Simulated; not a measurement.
Reaction (substitution at a C–C bond): `CC(F)OC=N` + `[OH][GeH]` → `C[O][GeH]` + `N=COCF`

Computed with an electronic-structure code on PBE0-D4/def2-TZVP structures; ΔE is electronic, products minus reactants. CBS: MP2 limit from def2 TZ/QZ plus the TZ coupled-cluster correction, frozen cores. Functionals use def2-TZVPP. B3LYP here is the variant with VWN-RPA as its local correlation; programs differ in this. For Ge outer-core shells are correlated without core-valence functions, which leaves a few kJ/mol of doubt a bond. Scalar relativity is left out up to krypton. One conformer a species, not always the lowest.

| level | ΔE (kcal/mol) | difference from CCSD(T)/CBS |
| --- | --- | --- |
| PBE-D4 | 21.8 | -2.2 |
| r2SCAN-D4 | 23.3 | -0.7 |
| PBE0-D4 | 22.8 | -1.2 |
| B3LYP-D4 | 21.4 | -2.6 |
| ωB97M-V | 23.8 | -0.2 |
| PBE | 21.7 | -2.3 |
| r2SCAN | 23.2 | -0.8 |
| PBE0 | 22.8 | -1.2 |
| HF/def2-TZVPP | 21.6 | -2.4 |
| MP2/def2-TZVPP | 24.4 | 0.4 |
| CCSD/def2-TZVPP | 23.3 | -0.7 |
| HF/def2-QZVPP | 21.7 | -2.3 |
| MP2/def2-QZVPP | 24.9 | 0.9 |
| SCS-MP2/def2-QZVPP | 23.6 | -0.4 |
| HF/CBS(def2) | 21.7 | -2.3 |
| MP2/CBS(def2) | 25.2 | 1.2 |
| CCSD(T)/CBS | 24.0 | 0 |

Largest T1 diagnostic among the species: 0.016.

From PBE to PBE0 (25 % exact exchange), in def2-TZVPP and without D4, ΔE moves by +1.1 kcal/mol. In def2-TZVPP, CCSD(T) changes the Hartree–Fock value by +1.6 kcal/mol (the triples alone add −0.1 kcal/mol) and MP2 changes it by +2.8 kcal/mol.

CCSD(T)/CBS has its own doubt, a few kJ/mol and more with outer-core shells, so smaller differences from it don't rank the levels.

Wall times of runs on species here (4 to 12 atoms): CCSD(T)/def2-QZVPP single point, 2 s on one NVIDIA H100 GPU, with 2 threads; B3LYP-D4/def2-TZVPP single point (4 runs), 1.2 to 5 s each on 2 to 4 threads; PBE0-D4/def2-TZVP relaxation (4 runs), 7.5 to 32 s each on 2 to 4 threads; CCSD(T)/def2-TZVPP single point (4 runs), 5.5 s to 5.1 min each on 2 to 4 threads. They ran on AMD EPYC 7R13 or Arm Neoverse V1 (where recorded). Some hosts and some GPUs were shared, so the times are rough. The program was a development build.
